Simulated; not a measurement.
Consider the redistribution: `[SiH3][N]([SiH3])[ZnH]` + `OCSP` → `[OH][Zn][N]([SiH3])[SiH3]` + `CSP`.

Program: an electronic-structure code. Geometries: PBE0-D4/def2-TZVP. ΔE: electronic, gas phase. CCSD(T)/CBS is the MP2 limit (def2-TZVPP, def2-QZVPP) plus CCSD(T) − MP2 in def2-TZVPP, frozen cores. DFT in def2-TZVPP. Scalar relativity is left out up to krypton. Each species was taken in one conformer, which may not be the lowest.

`[SiH3][N]([SiH3])[ZnH]`:

```xyz
11

Si   -0.492   -1.493   -0.398
N    -0.087    0.161   -0.155
Si    0.899    0.733    1.133
Zn   -0.748    1.396   -1.350
H    -1.328   -1.596   -1.631
H     0.714   -2.349   -0.581
H    -1.273   -2.060    0.738
H     1.049    2.211    0.991
H     0.302    0.457    2.471
H     2.259    0.124    1.118
H    -1.294    2.415   -2.335
```

`OCSP`:

```xyz
9

O    -0.549   -0.430   -1.485
C     0.175    0.614   -0.928
S     1.523    0.118    0.205
P     0.519   -0.651    1.873
H    -1.045   -0.867   -0.785
H    -0.459    1.326   -0.388
H     0.680    1.131   -1.746
H    -0.354   -1.583    1.240
H    -0.491    0.343    2.013
```

`[OH][Zn][N]([SiH3])[SiH3]`:

Cartesian coordinates in Å:
```
O -2.515 -2.163 -0.997
Zn -1.214 -1.077 -0.499
N 0.042 0.118 0.061
Si 0.714 -0.082 1.636
Si 0.516 1.373 -1.021
H -2.236 -2.959 -1.452
H 2.190 -0.282 1.589
H 0.450 1.097 2.509
H 0.096 -1.283 2.267
H -0.244 1.214 -2.294
H 1.973 1.318 -1.332
H 0.228 2.726 -0.467
```

`CSP`:

Z-matrix (Å, degrees):
```
C
S 1 1.810
H 1 1.089 2 111.3
H 1 1.089 2 111.3 3 123.2
H 1 1.091 2 106.0 3 -118.4
P 2 2.105 1 99.5 3 -61.5
H 6 1.420 2 98.3 1 132.8
H 6 1.420 2 98.4 1 -132.6
```

| level | ΔE (kJ/mol) |
| --- | --- |
| r2SCANh-D4 | -104.3 |
| LC-ωPBE | -110.9 |
| MP2/def2-TZVPP | -120.6 |
| MP2/def2-QZVPP | -125.6 |

(1) What does CCSD(T)/CBS give? (Best estimate.)

Largest T1 diagnostic among the species: 0.016.

## Answers

(1) The program gave: -117.5 kJ/mol. The listed levels differ from it by 13.2, 6.6, -3.1, -8.1 kJ/mol.

At CCSD(T), def2-SVP lies +23.4 kJ/mol from the extrapolated value and def2-TZVPP +6.2 kJ/mol. Leaving LDA and LC-ωPBE aside and taking each functional with its dispersion term where it has one, the values, not all of them listed here, spread over 19.9 kJ/mol, from B2PLYP to revPBE-D4. LDA lies +12.5 kJ/mol from PBE without D4. The D4 term adds +4.8 kJ/mol with B3LYP and +2.5 kJ/mol with PBE0; it sums over pairs of atoms, weighted by their polarisabilities, and B3LYP, whose exchange is more repulsive, gets the larger term.

CCSD(T)/CBS has its own doubt, a few kJ/mol, so smaller differences from it don't rank the levels.

B3LYP here is the variant with VWN-RPA as its local correlation; programs differ in this.

Wall-clock times of runs on species here (8 to 12 atoms): revPBE-D4/def2-TZVPP single point (4 runs), 1.2 to 4.3 s each on 2 to 4 threads; LC-wPBE/def2-TZVPP single point (4 runs), 1.6 to 6 s each on 2 to 4 threads; PBE0-D4/def2-TZVPP single point (4 runs), 2.1 to 7 s each on 2 to 4 threads; r2SCANh-D4/def2-TZVPP single point (4 runs), 3 to 9.5 s each on 2 to 4 threads; MP2/def2-QZVPP single point (2 runs), 16 to 42 s each on 2 threads; PBE0-D4/def2-TZVP vibrational analysis (4 runs), 78 s to 4.5 min each on 2 to 4 threads. They ran on various AMD EPYC, Arm Neoverse and Intel Xeon processors. The hosts were shared with other jobs. The program was a development build.
